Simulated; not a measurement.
Input (r2SCAN/def2-TZVPD):

Input:
```yaml
crystal:
  periodic: [false, false, false]
  atoms:
    - {symbol: C, position_ang: [-0.56687313, 0.45164240, -0.01738260]}
    - {symbol: F, position_ang: [0.52970873, -0.26358262, 0.01653168]}
    - {symbol: H, position_ang: [-1.36613982, -0.33761083, -0.04448949]}
basis:
  gaussian:
    orbitals: def2-TZVPD
hamiltonian:
  xc: {name: r2SCAN}
total_charge: -1
magnetization: {spin_polarized: true, initial_magnetization: 1}
```

End of the output:

```
integrals: 0.01 GiB planned
422 factors; their error is unknown
mean field: 0.21 GiB planned
mean field evaluation 1: about -3750.1323 eV, gradient 6.8e1 eV
mean field evaluation 2: about -3717.0582 eV, gradient 1.1e2 eV
mean field evaluation 4: about -3764.4942 eV, gradient 1.8e1 eV
mean field evaluation 8: about -3766.3251 eV, gradient 1.4e-1 eV
mean field evaluation 16: about -3766.3161 eV, gradient 3.2e-4 eV
mean field -3766.31613569 eV, -138.4095650858 hartree, gradient 6.9e-5 eV, S^2 0.760751; 0 other end points of the search recorded, 0 dependent functions left out
reference -3766.31615236 eV, -138.4095656985 hartree; 9, 8 occupied and 77, 78 virtual orbitals, 422 factors
Total energy: -3766.31615236 eV, -138.4095656985 hartree
```
